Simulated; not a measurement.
Spin polarisation of the 6d3 shell in Sg+. Start: [Rn] 5f14 6d(up 1.5, down 1.5) 7s2; electrons of 6d are moved from spin down to spin up, other shells keep equal spins. All-electron calculation, scalar-relativistic Kohn-Sham, PBE, spin-polarised, spherical densities, finite nucleus; Fermi nuclear charge, rms radius of each element as measured or else 0.836 A^(1/3) + 0.57 fm. Program: a radial shooting solver on a logarithmic mesh with Libxc functionals.

moment (Bohr magnetons)	E - E(0) (eV)	e(6d up) (eV)	e(6d down) (eV)	7s down minus up (eV)	5f down minus up (eV)	6p down minus up (eV)
0	0.000	-11.842	-11.842	0.000	0.000	0.000
0.75	-0.083	-12.053	-11.610	0.377	0.081	0.325
1.5	-0.332	-12.243	-11.356	0.756	0.161	0.652
2.25	-0.748	-12.412	-11.079	1.138	0.242	0.979
3	-1.332	-12.561	-10.780	1.523	0.324	1.308

At moment 3 the spin-polarisation energy is -1.332 eV and the 6d exchange splitting 1.780 eV, that is 0.593 eV per Bohr magneton; E = -I m^2/4 would give I = 0.592 eV.

Run times: 5 timed runs behind this took 0.35 to 0.36 s of wall time each (median 0.36 s), on one thread (processor not recorded).
